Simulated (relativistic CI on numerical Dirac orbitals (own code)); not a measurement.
Sensitivity of the levels of Db LXXVII to α and to the nuclear radius

Method of calculation: Dirac-Coulomb-Breit CI, separate exchange-only KLI orbitals for each configuration, derivatives by finite differences, unscaled Slater integrals, QED left out (own radial code, finite nucleus).

Configuration list (outside the closed core [Ar] 3d10): 4s, 4p, 4d, 4f, 5s, 5p, 5d, 5f. Levels of other configurations are missing.

With x = (α/α₀)² − 1 an excitation energy changes as ω = ω₀ + qx; K = 2q/ω₀ is the relative enhancement. Terms are leading LS components, so labels can repeat. The field-shift factor is F = δν/δ⟨r²⟩ for the transition from the lowest level.

Lowest level 4s 2S_1/2.

| Level | ω₀ (cm⁻¹) | q (cm⁻¹) | K | F (GHz/fm²) |
| --- | --- | --- | --- | --- |
| 4p 2P°_1/2 | 1550677 | 460500 | 0.594 | -47100 |
| 4p 2P°_3/2 | 6973245 | 9.064e+06 | 2.6 | -57100 |
| 4d 2D_3/2 | 9075826 | 9.271e+06 | 2.04 | -57000 |
| 4d 2D_5/2 | 10107057 | 1.038e+07 | 2.05 | -56900 |
| 4f 2F°_5/2 | 12251574 | 1.034e+07 | 1.69 | -56400 |
| 4f 2F°_7/2 | 12577095 | 1.065e+07 | 1.69 | -56400 |
| 5s 2S_1/2 | 21741101 | 5.549e+06 | 0.51 | -29700 |
| 5p 2P°_1/2 | 22500288 | 5.739e+06 | 0.51 | -51600 |
| 5p 2P°_3/2 | 25090157 | 9.77e+06 | 0.779 | -56500 |
| 5d 2D_3/2 | 26110651 | 9.866e+06 | 0.756 | -56400 |
| 5d 2D_5/2 | 26620304 | 1.041e+07 | 0.782 | -56400 |
| 5f 2F°_5/2 | 27585610 | 1.039e+07 | 0.753 | -56100 |
| 5f 2F°_7/2 | 27765271 | 1.057e+07 | 0.761 | -56100 |

At this charge energies of transitions that change n are usually good to better than 1 %, and those within a shell (Δn = 0) to a few per cent.
